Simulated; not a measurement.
The same molecule with X = B, Al, Ga. PBE0-D4/def2-TZVP geometries, multiplicity 1. Each molecule was computed in one conformer, which needn't be the lowest.

Scalar relativity is left out up to krypton.

| X | molecule | mean X–C bond length / Å | mean X–H bond length / Å | mean X–Se bond length / Å | HOMO energy (PBE/def2-TZVPP) / eV | HOMO–LUMO gap (ωB97M-V/def2-TZVPP) / eV | HOMO energy (B3LYP/def2-TZVPP) / eV |
| --- | --- | --- | --- | --- | --- | --- | --- |
| B | `CCB[SeH]` | 1.559 | 1.197 | 1.915 | -6.50 | 10.66 | -7.34 |
| Ga | `C[CH2][GaH][SeH]` | 1.971 | 1.566 | 2.332 | -6.04 | 9.80 | -6.88 |

Problem. Give the row for X = Al, `C[CH2][AlH][SeH]`. (Best estimate.)

Solution. The calculation gave: 
```json
{"X": "Al", "molecule": "`C[CH2][AlH][SeH]`", "mean X–C bond length / Å": "1.956", "mean X–H bond length / Å": "1.585", "mean X–Se bond length / Å": "2.322", "HOMO energy (PBE/def2-TZVPP) / eV": "-6.15", "HOMO–LUMO gap (ωB97M-V/def2-TZVPP) / eV": "9.95", "HOMO energy (B3LYP/def2-TZVPP) / eV": "-6.99"}
```

From B to Ga the mean X–C bond length rises at each step, by 0.412 Å in all; the mean X–H bond length isn't monotonic: highest at Al, lowest at B; the mean X–Se bond length rises at each step, by 0.417 Å in all; the HOMO energy (PBE/def2-TZVPP) rises at each step, by 0.46 eV in all; the HOMO–LUMO gap (ωB97M-V/def2-TZVPP) falls at each step, by 0.86 eV in all; the HOMO energy (B3LYP/def2-TZVPP) rises at each step, by 0.46 eV in all.

B3LYP here is the variant with VWN-RPA as its local correlation; programs differ in this.

Spin–orbit coupling is left out; it splits and shifts lone-pair levels of the heavy atoms by tenths of an eV.

Positive LUMOs are unbound, so they and the gaps depend on the basis.

Wall-clock times of runs on species here (11 atoms): PBE0-D4/def2-TZVPP single point (3 runs), 2.9 to 4.1 s each; B97M-V/def2-TZVPP single point, 5.5 s; wB97M-V/def2-TZVPP single point (3 runs), 11 to 15 s each; PBE0-D4/def2-TZVP relaxation (3 runs), 18 to 31 s each; PBE0-D4/def2-TZVP vibrational analysis, 1.9 min. They ran on 4 threads of Arm Neoverse V1 or Arm Neoverse V2 (where recorded). Some hosts were shared with other jobs. The program was a development build.
